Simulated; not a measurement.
The numbers below are computed, except where a source is named.
Species: At+. Configuration: [Hg] 6p4.

Code: a radial shooting solver on a logarithmic mesh with Libxc functionals. Model: scalar-relativistic Kohn-Sham, Wu-Cohen GGA, spin-polarised, spherical densities, finite nucleus; open shells are filled with parallel spins first (spin-orbit coupling, left out, can overturn this in heavy ions); Fermi nuclear charge, rms radius 5.5391 fm.

Energy parts (Ry):
total: -45716.3205
kinetic: 52188.4879
electron-nucleus: -114467.1851
Hartree: 17381.0979
exchange-correlation: -818.7212

Orbitals (lengths in bohr, moments of r in powers of bohr):
| orbital | occ. | eigenvalue (Ry) | <r> |
|---|---|---|---|
| 1s up | 1 | -7045.473 | 0.01529 |
| 1s down | 1 | -7045.470 | 0.01529 |
| 2s up | 1 | -1277.933 | 0.06432 |
| 2s down | 1 | -1277.932 | 0.06432 |
| 2p up | 3 | -1087.603 | 0.05883 |
| 2p down | 3 | -1087.601 | 0.05883 |
| 3s up | 1 | -312.3014 | 0.1659 |
| 3s down | 1 | -312.2997 | 0.1659 |
| 3p up | 3 | -258.2719 | 0.1685 |
| 3p down | 3 | -258.2700 | 0.1685 |
| 3d up | 5 | -205.5162 | 0.1528 |
| 3d down | 5 | -205.5143 | 0.1528 |
| 4s up | 1 | -74.04102 | 0.3634 |
| 4s down | 1 | -74.03801 | 0.3634 |
| 4p up | 3 | -56.33643 | 0.3885 |
| 4p down | 3 | -56.33325 | 0.3885 |
| 4d up | 5 | -36.57729 | 0.4064 |
| 4d down | 5 | -36.57377 | 0.4064 |
| 4f up | 7 | -14.96038 | 0.4178 |
| 4f down | 7 | -14.95649 | 0.4177 |
| 5s up | 1 | -14.35858 | 0.7885 |
| 5s down | 1 | -14.35003 | 0.7885 |
| 5p up | 3 | -9.24677 | 0.8950 |
| 5p down | 3 | -9.23758 | 0.8945 |
| 5d up | 5 | -3.57420 | 1.124 |
| 5d down | 5 | -3.55453 | 1.119 |
| 6s up | 1 | -2.08758 | 1.926 |
| 6s down | 1 | -2.00530 | 1.913 |
| 6p up | 3 | -1.10796 | 2.460 |
| 6p down | 1 | -1.01156 | 2.472 |

The highest occupied level is 6p down at -13.763 eV. The spin density at the nucleus is -13.44 e/bohr^3 (1s -0.87, 2s 0.29, 3s 0.30, 4s 0.11, 5s 0.27, 6s -13.55). For comparison, the ionisation energy in NIST's Atomic Spectra Database is 17.88 eV (semi-empirical). In exact Kohn-Sham theory the highest level is minus the ionisation energy, but local and semilocal functionals leave it too shallow, through self-interaction and a potential that decays too fast; potentials with the right tail come closer. Summed over all electrons, <r^2> = 63.66 bohr^2, which gives a Langevin (diamagnetic) susceptibility term of -50.4 x 10^-6 cm^3/mol. The density falls to 0.001 e/bohr^3 at r = 4.30 bohr. The electron density at the nucleus is 3.804e+06 e/bohr^3 (large components only). Spin moment in Bohr magnetons: 2.

Time and hardware: the run behind this took 0.28 s on one thread (processor not recorded).
